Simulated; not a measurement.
Relaxation of GeH2Me(OiPr) (C4H12GeO) with RKS PBE0-D4/def2-SVP.

```sh
$ dft run in.yaml --threads 4 --pin off --events-out ev --progress --plain --max-ram 4787MiB
```

```yaml
crystal:
  periodic: [false, false, false]
  atoms:
    - {symbol: Ge, position_ang: [0.411770, 1.625480, 0.512470]}
    - {symbol: H, position_ang: [0.340130, 1.455410, 2.017620]}
    - {symbol: H, position_ang: [1.875420, 1.810860, 0.156560]}
    - {symbol: C, position_ang: [-0.790640, 3.007240, -0.180810]}
    - {symbol: H, position_ang: [-1.818930, 2.763760, 0.075130]}
    - {symbol: H, position_ang: [-0.716130, 3.062570, -1.263310]}
    - {symbol: H, position_ang: [-0.555260, 3.983600, 0.233650]}
    - {symbol: O, position_ang: [-0.185650, 0.181950, -0.281720]}
    - {symbol: C, position_ang: [0.394200, -1.105490, -0.332290]}
    - {symbol: C, position_ang: [-0.520930, -1.976410, -1.188800]}
    - {symbol: C, position_ang: [0.574580, -1.700500, 1.059760]}
    - {symbol: H, position_ang: [1.380480, -1.038280, -0.816650]}
    - {symbol: H, position_ang: [-1.494790, -2.061330, -0.713280]}
    - {symbol: H, position_ang: [-0.092830, -2.967540, -1.312060]}
    - {symbol: H, position_ang: [-0.653510, -1.520460, -2.166490]}
    - {symbol: H, position_ang: [1.271020, -1.090120, 1.633970]}
    - {symbol: H, position_ang: [-0.382350, -1.717640, 1.576550]}
    - {symbol: H, position_ang: [0.963410, -2.713100, 0.989690]}
basis:
  gaussian: {orbitals: def2-SVP}
hamiltonian: {xc: pbe0, dispersion: d4}
scf: {lower_state_search: "off"}
output: {orbitals: {seedname: orbitals}}
relax: {f_tol: 0.02, max_steps: 100}
```

Hardware: 4 threads of Arm Neoverse V1 on a shared host. Wall time 42 s.

Positions (Å) and forces (eV/Å) at steps 1, 2, 3, 4, 5, 6, 7, 10, 13 of 13:

```xyz
18
step=1 energy=-62883.5788 eV
Ge    0.412    1.625    0.512   -0.325    0.634   -0.160
H     0.340    1.455    2.018   -0.141    0.018    0.551
H     1.875    1.811    0.157    0.506    0.162   -0.233
C    -0.791    3.007   -0.181    0.466   -0.394    0.312
H    -1.819    2.764    0.075   -0.374   -0.169    0.146
H    -0.716    3.063   -1.263    0.098   -0.038   -0.444
H    -0.555    3.984    0.234    0.131    0.412    0.200
O    -0.186    0.182   -0.282   -0.402   -0.850   -0.449
C     0.394   -1.105   -0.332   -0.521   -0.008    0.176
C    -0.521   -1.976   -1.189    0.545    0.514    0.309
C     0.575   -1.700    1.060    0.038    0.444   -0.622
H     1.380   -1.038   -0.817    0.265   -0.019   -0.141
H    -1.495   -2.061   -0.713   -0.425   -0.052    0.196
H    -0.093   -2.968   -1.312    0.138   -0.457   -0.086
H    -0.654   -1.520   -2.166   -0.076    0.154   -0.407
H     1.271   -1.090    1.634    0.267    0.108    0.336
H    -0.382   -1.718    1.577   -0.390   -0.043    0.251
H     0.963   -2.713    0.990    0.201   -0.418    0.066
18
step=2 energy=-62883.6532 eV
Ge    0.400    1.617    0.501    0.024    0.403    0.100
H     0.286    1.485    2.034    0.048   -0.028    0.050
H     1.873    1.841    0.090    0.054   -0.049    0.008
C    -0.770    3.017   -0.165    0.106   -0.164    0.045
H    -1.804    2.769    0.102   -0.105    0.001    0.010
H    -0.691    3.064   -1.257   -0.013    0.029   -0.108
H    -0.516    3.996    0.258    0.045    0.068    0.051
O    -0.223    0.162   -0.288   -0.242   -0.339   -0.187
C     0.376   -1.113   -0.331   -0.063    0.058    0.047
C    -0.516   -1.989   -1.199    0.193    0.147    0.192
C     0.577   -1.694    1.064   -0.065    0.101   -0.267
H     1.367   -1.033   -0.820    0.102   -0.011   -0.042
H    -1.501   -2.090   -0.727   -0.127   -0.034    0.030
H    -0.078   -2.986   -1.330    0.024   -0.126   -0.029
H    -0.653   -1.528   -2.184   -0.010    0.043   -0.093
H     1.262   -1.073    1.658    0.065    0.034    0.073
H    -0.387   -1.740    1.587   -0.093   -0.028    0.087
H     0.997   -2.705    1.007    0.058   -0.106    0.033
18
step=3 energy=-62883.6649 eV
Ge    0.388    1.619    0.496    0.077    0.080    0.075
H     0.297    1.482    2.036    0.012    0.004   -0.048
H     1.870    1.816    0.083   -0.045   -0.043    0.000
C    -0.768    3.026   -0.166    0.004   -0.003    0.007
H    -1.809    2.799    0.107    0.029    0.022   -0.011
H    -0.695    3.082   -1.262   -0.004    0.009    0.031
H    -0.488    3.999    0.265   -0.016   -0.020   -0.016
O    -0.255    0.155   -0.286   -0.111   -0.093   -0.058
C     0.368   -1.108   -0.331    0.012    0.021    0.034
C    -0.508   -1.997   -1.196    0.028    0.011    0.008
C     0.574   -1.691    1.060   -0.006    0.001   -0.016
H     1.361   -1.015   -0.820   -0.001   -0.003    0.012
H    -1.499   -2.114   -0.729    0.025   -0.003   -0.018
H    -0.060   -2.994   -1.329   -0.012    0.019    0.000
H    -0.650   -1.537   -2.185   -0.003   -0.017    0.009
H     1.246   -1.061    1.666   -0.015   -0.013   -0.003
H    -0.392   -1.764    1.586    0.033   -0.002   -0.013
H     1.019   -2.697    1.006   -0.008    0.030    0.006
18
step=4 energy=-62883.6694 eV
Ge    0.386    1.612    0.486    0.009    0.040    0.039
H     0.327    1.488    2.026    0.013    0.014   -0.011
H     1.859    1.780    0.037   -0.014   -0.039   -0.008
C    -0.764    3.029   -0.164    0.005   -0.009    0.006
H    -1.805    2.808    0.113    0.011    0.015   -0.004
H    -0.696    3.089   -1.260   -0.005    0.010    0.007
H    -0.477    3.999    0.268   -0.005   -0.010   -0.005
O    -0.290    0.142   -0.263   -0.121    0.123   -0.005
C     0.357   -1.104   -0.319    0.007    0.009    0.002
C    -0.498   -1.995   -1.199    0.019   -0.035    0.003
C     0.567   -1.693    1.067    0.007   -0.019   -0.026
H     1.348   -0.980   -0.804    0.076   -0.037   -0.003
H    -1.491   -2.122   -0.740   -0.009   -0.017   -0.012
H    -0.041   -2.987   -1.333   -0.001   -0.009   -0.009
H    -0.635   -1.529   -2.185   -0.002   -0.012   -0.004
H     1.216   -1.053    1.685   -0.001   -0.002    0.003
H    -0.401   -1.795    1.581   -0.003   -0.004    0.016
H     1.037   -2.687    1.007    0.014   -0.016    0.011
18
step=5 energy=-62883.6749 eV
Ge    0.372    1.608    0.475    0.001   -0.095   -0.059
H     0.373    1.529    2.020    0.014   -0.007   -0.028
H     1.830    1.696   -0.049   -0.060    0.001    0.037
C    -0.756    3.048   -0.159   -0.014    0.028   -0.020
H    -1.798    2.853    0.134    0.021    0.004    0.001
H    -0.705    3.109   -1.255   -0.005    0.004    0.008
H    -0.441    4.012    0.268   -0.003   -0.022   -0.005
O    -0.361    0.129   -0.221    0.003    0.179    0.090
C     0.333   -1.093   -0.300    0.056   -0.047   -0.050
C    -0.476   -2.002   -1.205   -0.055   -0.016   -0.024
C     0.555   -1.704    1.073   -0.001   -0.033    0.085
H     1.326   -0.925   -0.772    0.012   -0.016    0.009
H    -1.474   -2.164   -0.767    0.020   -0.014   -0.018
H     0.011   -2.980   -1.343    0.010    0.028    0.011
H    -0.611   -1.531   -2.189   -0.003   -0.011   -0.004
H     1.168   -1.049    1.714   -0.024   -0.026   -0.021
H    -0.415   -1.860    1.576    0.046    0.003   -0.011
H     1.070   -2.676    1.000   -0.017    0.039   -0.001
18
step=6 energy=-62883.6762 eV
Ge    0.367    1.608    0.468    0.027   -0.059   -0.009
H     0.397    1.534    2.012   -0.019    0.010   -0.011
H     1.822    1.688   -0.061   -0.033   -0.006   -0.009
C    -0.755    3.054   -0.163   -0.018   -0.002    0.003
H    -1.795    2.869    0.144    0.003    0.009   -0.004
H    -0.717    3.111   -1.260   -0.002   -0.002    0.004
H    -0.428    4.017    0.258    0.004   -0.011   -0.001
O    -0.379    0.126   -0.202    0.030    0.100    0.042
C     0.326   -1.092   -0.292    0.029   -0.014   -0.042
C    -0.472   -2.001   -1.209   -0.017   -0.006    0.020
C     0.550   -1.711    1.079   -0.015   -0.026    0.032
H     1.320   -0.914   -0.758   -0.010   -0.008    0.010
H    -1.469   -2.182   -0.777    0.013   -0.008   -0.010
H     0.031   -2.970   -1.353    0.003    0.009    0.003
H    -0.609   -1.525   -2.191    0.003    0.003    0.003
H     1.155   -1.055    1.726   -0.015   -0.012   -0.021
H    -0.418   -1.881    1.579    0.026    0.002   -0.010
H     1.076   -2.676    0.999   -0.010    0.019    0.001
18
step=7 energy=-62883.6769 eV
Ge    0.371    1.610    0.466   -0.035   -0.007   -0.003
H     0.400    1.547    2.010    0.013    0.011    0.000
H     1.816    1.683   -0.081    0.008    0.001    0.003
C    -0.756    3.055   -0.165   -0.001   -0.001    0.007
H    -1.792    2.879    0.157    0.006    0.000    0.001
H    -0.731    3.103   -1.262    0.002   -0.002    0.003
H    -0.416    4.017    0.245   -0.001    0.007   -0.004
O    -0.382    0.128   -0.187    0.035   -0.028   -0.005
C     0.325   -1.091   -0.286   -0.034    0.008   -0.004
C    -0.469   -1.996   -1.210    0.018    0.005    0.015
C     0.545   -1.720    1.083    0.001    0.001   -0.010
H     1.320   -0.908   -0.747   -0.015   -0.002    0.008
H    -1.464   -2.192   -0.782    0.008    0.003    0.000
H     0.045   -2.958   -1.362   -0.005   -0.003   -0.004
H    -0.608   -1.514   -2.188    0.000    0.005    0.002
H     1.146   -1.065    1.734   -0.001    0.000   -0.001
H    -0.422   -1.896    1.580    0.001    0.003   -0.009
H     1.075   -2.681    0.996    0.001   -0.002    0.004
18
step=10 energy=-62883.6775 eV
Ge    0.381    1.618    0.454    0.013   -0.001    0.005
H     0.460    1.577    1.998   -0.002   -0.001   -0.007
H     1.811    1.689   -0.133   -0.008    0.002    0.000
C    -0.767    3.052   -0.163   -0.013    0.018   -0.009
H    -1.787    2.901    0.221    0.025    0.004   -0.010
H    -0.801    3.060   -1.262   -0.001   -0.001    0.030
H    -0.395    4.025    0.192   -0.012   -0.023   -0.009
O    -0.380    0.124   -0.163   -0.009    0.005   -0.001
C     0.327   -1.093   -0.269    0.009    0.002    0.004
C    -0.451   -1.983   -1.219   -0.006   -0.005   -0.008
C     0.524   -1.739    1.094   -0.001    0.003    0.005
H     1.329   -0.905   -0.712    0.004   -0.001   -0.001
H    -1.451   -2.190   -0.806    0.000    0.002   -0.001
H     0.066   -2.941   -1.383    0.001    0.002    0.002
H    -0.581   -1.482   -2.189    0.001   -0.003    0.002
H     1.109   -1.091    1.765   -0.004   -0.003   -0.003
H    -0.453   -1.924    1.568    0.002    0.000    0.001
H     1.058   -2.698    1.007   -0.001    0.001   -0.001
18
step=13 energy=-62883.6779 eV
Ge    0.407    1.625    0.422   -0.008    0.010   -0.008
H     0.550    1.579    1.961    0.003   -0.002   -0.008
H     1.810    1.718   -0.225   -0.004   -0.005    0.006
C    -0.783    3.047   -0.141   -0.017   -0.019   -0.009
H    -1.778    2.893    0.300    0.017    0.005   -0.008
H    -0.879    3.043   -1.237    0.003    0.002    0.020
H    -0.399    4.026    0.182    0.001    0.003    0.002
O    -0.364    0.128   -0.172    0.009    0.005    0.005
C     0.334   -1.095   -0.260    0.002   -0.009   -0.003
C    -0.428   -1.980   -1.229    0.000    0.006    0.005
C     0.489   -1.743    1.109   -0.006    0.001   -0.006
H     1.350   -0.919   -0.676   -0.011    0.000    0.004
H    -1.444   -2.167   -0.847    0.012    0.000   -0.005
H     0.079   -2.947   -1.370   -0.004    0.003   -0.001
H    -0.518   -1.484   -2.207    0.001   -0.005    0.010
H     1.059   -1.098    1.796   -0.001    0.000   -0.002
H    -0.502   -1.921    1.556    0.006    0.002   -0.005
H     1.017   -2.706    1.036   -0.001    0.001    0.002
```
